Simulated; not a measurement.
Results of a calculation; reference values are marked as such.
The uranium ion U2+, 90 electrons, occupied as [Rn] 5f2 6f2 (not the ground configuration).

Code: a radial shooting solver on a logarithmic mesh with Libxc functionals. Model: scalar-relativistic Kohn-Sham, revPBE, spin-polarised, spherical densities, finite nucleus; open shells are filled with parallel spins first (spin-orbit coupling, left out, can overturn this in heavy ions); Fermi nuclear charge, rms radius 5.8571 fm.

Energy parts (Ry):
part                        energy
total                  -55920.4733
kinetic                 65673.0615
electron-nucleus      -141297.3978
Hartree                 20646.3369
exchange-correlation     -942.4739

Orbitals (lengths in bohr, moments of r in powers of bohr; r(90%) holds 90 % of the orbital's charge):
| orbital | occ. | eigenvalue (Ry) | <1/r> | <r^4> | r(90%) |
|---|---|---|---|---|---|
| 1s down | 1 | -8522.056 | 122.6 | 1.961e-07 | 0.0253 |
| 1s up | 1 | -8522.056 | 122.6 | 1.961e-07 | 0.0253 |
| 2s up | 1 | -1595.248 | 28.89 | 0.00002685 | 0.0896 |
| 2s down | 1 | -1595.248 | 28.89 | 0.00002685 | 0.0896 |
| 2p up | 3 | -1326.644 | 24.15 | 0.00002441 | 0.0874 |
| 2p down | 3 | -1326.644 | 24.15 | 0.00002441 | 0.0874 |
| 3s up | 1 | -404.3003 | 10.66 | 0.0009468 | 0.217 |
| 3s down | 1 | -404.2853 | 10.66 | 0.0009468 | 0.217 |
| 3p up | 3 | -329.6825 | 9.319 | 0.001128 | 0.228 |
| 3p down | 3 | -329.6668 | 9.319 | 0.001128 | 0.228 |
| 3d up | 5 | -264.7046 | 8.647 | 0.0008712 | 0.214 |
| 3d down | 5 | -264.6926 | 8.647 | 0.0008711 | 0.214 |
| 4s up | 1 | -104.4974 | 4.650 | 0.01914 | 0.458 |
| 4s down | 1 | -104.4876 | 4.649 | 0.01914 | 0.458 |
| 4p up | 3 | -80.10387 | 4.093 | 0.02657 | 0.498 |
| 4p down | 3 | -80.09594 | 4.093 | 0.02657 | 0.498 |
| 4d up | 5 | -55.47625 | 3.697 | 0.03344 | 0.529 |
| 4d down | 5 | -55.46762 | 3.697 | 0.03343 | 0.529 |
| 4f up | 7 | -29.37704 | 3.353 | 0.03871 | 0.549 |
| 4f down | 7 | -29.36280 | 3.353 | 0.03865 | 0.549 |
| 5s up | 1 | -24.74516 | 2.094 | 0.3467 | 0.941 |
| 5s down | 1 | -24.69510 | 2.097 | 0.3452 | 0.940 |
| 5p up | 3 | -17.21014 | 1.808 | 0.5703 | 1.07 |
| 5p down | 3 | -17.14195 | 1.811 | 0.5671 | 1.07 |
| 5d up | 5 | -9.24378 | 1.501 | 1.164 | 1.28 |
| 5d down | 5 | -9.15587 | 1.505 | 1.159 | 1.28 |
| 6s up | 1 | -5.35161 | 0.9132 | 7.572 | 2.04 |
| 6s down | 1 | -5.25750 | 0.9097 | 7.677 | 2.04 |
| 6p up | 3 | -3.44313 | 0.7468 | 16.04 | 2.46 |
| 6p down | 3 | -3.36750 | 0.7420 | 16.42 | 2.47 |
| 5f up | 2 | -2.09269 | 0.9831 | 8.324 | 2.08 |
| 5f down | 0 | -1.99749 | 0.9787 | 8.731 | 2.11 |
| 6f up | 2 | -0.55755 | 0.2395 | 1210 | 7.28 |

The highest occupied level is 6f up at -7.586 eV. The configuration is held as typed, so some empty levels lie below it. Summed over all electrons, <r^2> = 105.4 bohr^2, which gives a Langevin (diamagnetic) susceptibility term of -83.5 x 10^-6 cm^3/mol. The spin density at the nucleus is -6.87 e/bohr^3 (1s 0.04, 2s -0.53, 3s -4.76, 4s 4.73, 5s -21.20, 6s 14.85).

The calculation behind this took 0.36 s of wall time on one thread (processor not recorded).
